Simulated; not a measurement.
Reactions of C₂H₅ClZn (`[CH3][Zn][CH2]Cl`).

Program: an electronic-structure code. Geometries: PBE0-D4/def2-TZVP. ΔE: electronic, gas phase. CBS: MP2 limit from def2 TZ/QZ plus the TZ coupled-cluster correction, frozen cores. This one scheme is used for every species. def2 core potentials past Kr. For Br, Ge, Mo outer-core shells are correlated without core-valence functions, which leaves a few kJ/mol of doubt a bond. Scalar relativity is left out up to krypton. One conformer a species, not always the lowest. Close contacts that the SMILES don't draw, and that count in the energies: Cl···Al 2.60 Å in `[CH3][Al]([OH])[CH2]Cl`.

Question: Order these by ΔE at CCSD(T)/CBS, lowest first. (An estimate is asked.)
A. `[CH3][Zn][CH2]Cl` + `[AlH3]` → `[CH3][Zn][CH2][AlH2]` + HCl
B. `[CH3][Zn][CH2]Cl` + `CC(C)Cl` → `CC(Cl)CCCl` + `[CH3][ZnH]`
C. `[CH3][Zn][CH2]Cl` + `[AlH2][CH2][CH2][GeH3]` → `[CH3][Zn][CH2][CH2][GeH3]` + `[AlH2][CH2]Cl`
D. `[CH3][Zn][CH2]Cl` + `[SiH3]N[SiH3]` → `[CH3][Zn][N]([SiH3])[SiH3]` + `CCl`
E. `[CH3][Zn][CH2]Cl` + `C#CCC` → `C[CH2][Zn][CH3]` + `C#CCCl`
F. `[CH3][Zn][CH2]Cl` + `[CH3][Al]([OH])[F]` → `[CH3][Zn][F]` + `[CH3][Al]([OH])[CH2]Cl`
G. `[CH3][Zn][CH2]Cl` + `N[SiH](Cl)Br` → `[CH3][Zn][Br]` + `N[SiH](Cl)CCl`
H. `[CH3][Zn][CH2]Cl` + `[CH3][Mo](=[O])(=[O])[OH]` → `[OH][Zn][CH2]Cl` + `[CH3][Mo]([CH3])(=[O])=[O]`

Answer: A (-99.9 kJ/mol), G (-86.3 kJ/mol), D (-72.5 kJ/mol), C (+4.0 kJ/mol), B (+18.9 kJ/mol), E (+28.0 kJ/mol), H (+55.3 kJ/mol), F (+84.4 kJ/mol).

Largest T1 diagnostic: 0.025, for `[CH3][Mo]([CH3])(=[O])=[O]`, so its coupled-cluster energy is less sure.

Wall-clock times of runs on species here (2 to 15 atoms): PBE0-D4/def2-TZVP relaxation (25 runs), 0.65 s to 4.5 min each on 2 to 4 threads, plus one NVIDIA H100 GPU for 5 of the runs; PBE0-D4/def2-TZVP vibrational analysis (22 runs), 1.5 s to 3.4 min each on 2 to 4 threads, plus one NVIDIA H100 GPU for 5 of the runs. They ran on various AMD EPYC, Arm Neoverse and Intel Xeon processors (where recorded). Some hosts and some GPUs were shared, so the times are rough. The program was a development build.
